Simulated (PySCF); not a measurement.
## Working with the constants of AtN

ROHF-CCSD(T) constants of AtN, ³Σ⁻ (triplet), unpaired electrons π ↑↑ (At def2-SVP with ECP60, N def2-SVP; scalar-relativistic core potentials (PySCF 2.14); masses 209.9871 and 14.0031 u):

```
ωe              : 457.6 cm⁻¹
ωexe            : 4.5 cm⁻¹
Be              : 0.26885 cm⁻¹
αe              : 0.00278 cm⁻¹
D (centrifugal) : 3.71e-07 cm⁻¹
De to At + N    : 0.94 eV
```

Give the vibrational terms G(v) and spacings up to v = 6.

G(v) = ωe(v+½) − ωexe(v+½)².

```json
{"v": "0", "G(v) (cm⁻¹)": "228", "G(v) − G(v−1)": "", "Bv (cm⁻¹)": "0.2675"}
{"v": "1", "G(v) (cm⁻¹)": "676", "G(v) − G(v−1)": "449", "Bv (cm⁻¹)": "0.2647"}
{"v": "2", "G(v) (cm⁻¹)": "1116", "G(v) − G(v−1)": "440", "Bv (cm⁻¹)": "0.2619"}
{"v": "3", "G(v) (cm⁻¹)": "1546", "G(v) − G(v−1)": "431", "Bv (cm⁻¹)": "0.2591"}
{"v": "4", "G(v) (cm⁻¹)": "1968", "G(v) − G(v−1)": "422", "Bv (cm⁻¹)": "0.2563"}
{"v": "5", "G(v) (cm⁻¹)": "2381", "G(v) − G(v−1)": "413", "Bv (cm⁻¹)": "0.2536"}
{"v": "6", "G(v) (cm⁻¹)": "2784", "G(v) − G(v−1)": "404", "Bv (cm⁻¹)": "0.2508"}
```

How well does the Morse estimate ωe²/(4ωexe) reproduce De, and what is D0?

It gives 1.44 eV, 153 % of the computed De. D0 = De − G(0) = 0.94 − 0.03 = 0.91 eV.

Correlated steps freeze 5 core orbitals. Correlated levels converge slowly with the basis: in double zeta they bind strong bonds too weakly, by up to about 1 eV, and carry superposition errors of some tenths. These are scalar-relativistic numbers at best; spin–orbit coupling would shift them, the dissociation energy most. The state was picked by a PBE0 search and need not be the measured ground state.
